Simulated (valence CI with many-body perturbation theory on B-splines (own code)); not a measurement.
Forbidden lines of Es34+

Computed by valence CI with perturbative core correlation (CI+MBPT): five valence electrons over a frozen Dirac-Fock core [Kr] 4d10 4f14, radial functions for each j: 11 s, 11 p, 10 d, 8 f, 5 g, 2 h, with the one-electron correlation potential Σ1, the two-electron term Σ2, the three-electron term Σ3, Breit, model QED; selected CI, second order for the rest, scaled by the run's own slope (own B-spline code, finite nucleus).

No measured spectrum was set against this ion. As an estimate, large intervals hold to a few tenths of a per cent, small ones and those within an open d or f shell to about a per cent. Among the levels kept, up to 260 cm⁻¹ of a level comes from second order outside the variational space, and about a tenth of that is noise between levels of different J, which matters for small intervals. The list stops below the first excitations out of the core.

Lines 1 to 12 of 12 in falling wavelength, among levels below 1875900 cm⁻¹, chosen from the decays that carry over 1 % of a level's rate. Wavelengths and rates use the calculated energies. Electric multipoles are in the length gauge, E1 and E2 with the static RPA response of the core. Weak lines are less certain than strong ones. Lines between different terms over intervals too small for the method are left out, as are lines whose strength nearly cancels. The highest levels of a list are the least certain.

Levels are named by their leading jj configuration (3d3/2^4 stands for four electrons in 3d with j = 3/2), which in mixed levels can hold well under half, so a name can repeat and another be missing.

| λ vac (nm) | Upper | Lower | Type | A (s⁻¹) | Branch % |
| --- | --- | --- | --- | --- | --- |
| 11.29 | (5s^2 5p1/2 5p3/2^2) J=3/2 | (5s^2 5p1/2^2 5p3/2) J=3/2 | M1 | 1.21e+07 | 95.2 |
| 11.29 | (5s^2 5p1/2 5p3/2^2) J=3/2 | (5s^2 5p1/2^2 5p3/2) J=3/2 | E2 | 6.11e+05 | 4.8 |
| 11.21 | (5s^2 5p3/2^3) J=3/2 | (5s^2 5p1/2 5p3/2^2) J=1/2 | M1 | 3.03e+06 | 7.9 |
| 11.21 | (5s^2 5p3/2^3) J=3/2 | (5s^2 5p1/2 5p3/2^2) J=1/2 | E2 | 7.89e+05 | 2.1 |
| 10.92 | (5s^2 5p1/2 5p3/2^2) J=5/2 | (5s^2 5p1/2^2 5p3/2) J=3/2 | E2 | 2.35e+06 | 53.1 |
| 10.92 | (5s^2 5p1/2 5p3/2^2) J=5/2 | (5s^2 5p1/2^2 5p3/2) J=3/2 | M1 | 2.07e+06 | 46.9 |
| 10.74 | (5s^2 5p3/2^3) J=3/2 | (5s^2 5p1/2 5p3/2^2) J=5/2 | E2 | 4.02e+06 | 10.5 |
| 10.74 | (5s^2 5p3/2^3) J=3/2 | (5s^2 5p1/2 5p3/2^2) J=5/2 | M1 | 3.40e+06 | 8.9 |
| 10.47 | (5s^2 5p1/2 5p3/2^2) J=1/2 | (5s^2 5p1/2^2 5p3/2) J=3/2 | M1 | 6.98e+06 | 77.7 |
| 10.47 | (5s^2 5p1/2 5p3/2^2) J=1/2 | (5s^2 5p1/2^2 5p3/2) J=3/2 | E2 | 2.01e+06 | 22.3 |
| 10.40 | (5s^2 5p3/2^3) J=3/2 | (5s^2 5p1/2 5p3/2^2) J=3/2 | M1 | 1.40e+07 | 36.7 |
| 10.40 | (5s^2 5p3/2^3) J=3/2 | (5s^2 5p1/2 5p3/2^2) J=3/2 | E2 | 8.43e+05 | 2.2 |

Cost: a run of the calculation behind this needed 2.4 min of wall time on one thread of Arm Neoverse V1. The host was shared with other jobs.
